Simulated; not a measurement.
One composition, many first guesses: Al(Me)H. Multiplicity 2 throughout.

Start A:

```xyz
6

Al    -0.3394    -1.3675    -0.1706
C      0.3697     0.4635     0.2509
H      0.1932     0.7435     1.2968
H     -0.0750     1.2557    -0.3663
H      1.4555     0.5133     0.0941
H     -1.6039    -1.6085    -1.1050
```
Charge 0, spin multiplicity 2.

The numbers are results of PBE/def2-TZVP, unrestricted, not measurements.

```csv
,start,first stationary point,final structure,point group,ΔE (kcal/mol)
A,reference geometry (rough xTB geometry),minimum,"same bonds, bent, 117°",Cs,0.0
B,"ligands placed rigidly round Al1: bent 90, second arrangement",minimum,"same bonds, bent, 117°",Cs,0.0
C,ligands placed rigidly round Al1: bent 90,minimum,"same bonds, bent, 117°",Cs,0.0
D,ligands placed rigidly round Al1: bent 150,minimum,"same bonds, bent, 117°",Cs,0.0
E,ligands placed rigidly round Al1: bent 120,minimum,"same bonds, bent, 117°",Cs,0.0
```

ΔE is the electronic energy of the final structure above the lowest one found. Bonds are judged by distance (1.2 times the sum of covalent radii, 1.32 for bridging hydrogen, 1.5 where pieces are held stiffly; atoms across a flat four-ring of two O, N, S or halogen bridges, and doubly bridged s-block atoms, are not joined). An optimiser finds the nearest stationary point, so a lower structure may exist.
